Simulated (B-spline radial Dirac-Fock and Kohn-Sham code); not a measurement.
**Magnetic form factor of the 5f shell of Cf³⁺**

System: Cf³⁺ in the configuration [Rn] 5f7 7s2 (not the ground configuration).

Model: Dirac-Fock orbitals of the configuration average with a finite nucleus. Program: a radial B-spline solver. ⟨j_K⟩ is the integral of the 5f radial density with the spherical Bessel function j_K(4πsr), s = sin θ/λ.

Hund's rules give S = 7/2, L = 0, J = 7/2 for 5f7, so g = 2.000, and the dipole approximation is F = ⟨j0⟩ + C₂⟨j2⟩ with C₂ = (2 − g)/g = 0.000.

```tsv
s (Å⁻¹)	⟨j0⟩	⟨j2⟩	⟨j4⟩	⟨j6⟩	F (dipole)
0	1.0000	0.0000	0.0000	0.0000	1.0000
0.07	0.9548	0.0179	0.0001	0.0000	0.9548
0.08	0.9414	0.0231	0.0002	0.0000	0.9414
0.1	0.9101	0.0352	0.0006	0.0000	0.9101
0.13	0.8531	0.0566	0.0015	0.0000	0.8531
0.16	0.7865	0.0808	0.0033	0.0001	0.7865
0.2	0.6879	0.1145	0.0073	0.0003	0.6879
0.25	0.5583	0.1543	0.0152	0.0011	0.5583
0.31	0.4081	0.1923	0.0289	0.0030	0.4081
0.39	0.2381	0.2193	0.0518	0.0081	0.2381
0.49	0.0908	0.2156	0.0808	0.0188	0.0908
0.61	0.0013	0.1749	0.1055	0.0356	0.0013
0.76	-0.0250	0.1072	0.1133	0.0555	-0.0250
0.95	-0.0052	0.0393	0.0947	0.0696	-0.0052
1.18	0.0217	0.0012	0.0571	0.0674	0.0217
1.48	0.0287	-0.0034	0.0185	0.0468	0.0287
```

Radial moments of the shell: ⟨r²⟩ = 1.283, ⟨r⁴⟩ = 2.949, ⟨r⁶⟩ = 11.42 in powers of bohr.

Values without a named source are computed, but for edge energies of neutral atoms, which are taken from tables.
